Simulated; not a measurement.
Problem. Species: Ra I. Configuration: [Rn] 6d1 7s1 (not the ground configuration). Method: scalar-relativistic Kohn-Sham, PBE, spin-polarised, spherical densities, finite nucleus; open shells are filled with parallel spins first (spin-orbit coupling, left out, can overturn this in heavy ions); Fermi nuclear charge, rms radius 5.7211 fm; computed with a radial shooting solver on a logarithmic mesh with Libxc functionals. Some entries of the table are withheld. Estimate them.

orbital,occ.,eigenvalue (Ry),<1/r> (bohr^-1)
1s up,1,-7652.645,113.5
1s down,1,-7652.645,113.5
2s up,1,-1406.521,26.72
2s down,1,-1406.521,26.72
2p up,3,-1185.777,22.83
2p down,3,-1185.776,22.83
3s up,1,-348.8816,9.882
3s down,1,-348.8813,9.882
3p up,3,-286.8302,8.773
3p down,3,-286.8298,8.773
3d up,5,-229.1167,8.180
3d down,5,-229.1162,8.180
4s up,1,-85.55725,4.293
4s down,1,-85.55665,4.293
4p up,3,-65.24287,3.815
4p down,3,-65.24226,3.815
4d up,5,-43.49368,3.443
4d down,5,-43.49298,3.443
4f up,7,-19.98757,3.087
4f down,7,-19.98681,3.087
5s up,1,-17.75525,1.891
5s down,1,-17.75331,1.891
5p up,3,-11.68991,1.633
5p down,3,-11.68786,1.633
5d up,5,-5.04326,(1)
5d down,5,-5.04083,(2)
6s up,1,-2.52482,0.7766
6s down,1,-2.51445,0.7791
6p up,3,-1.18930,0.6065
6p down,3,-1.16502,0.6127
7s up,1,-0.25092,0.2626
6d up,1,-0.10112,0.2958

Solution. 
(1) 5d up <1/r> (bohr^-1): 1.322
(2) 5d down <1/r> (bohr^-1): 1.322

Time and hardware: the calculation behind this needed 0.54 s (wall time) on one thread (processor not recorded).
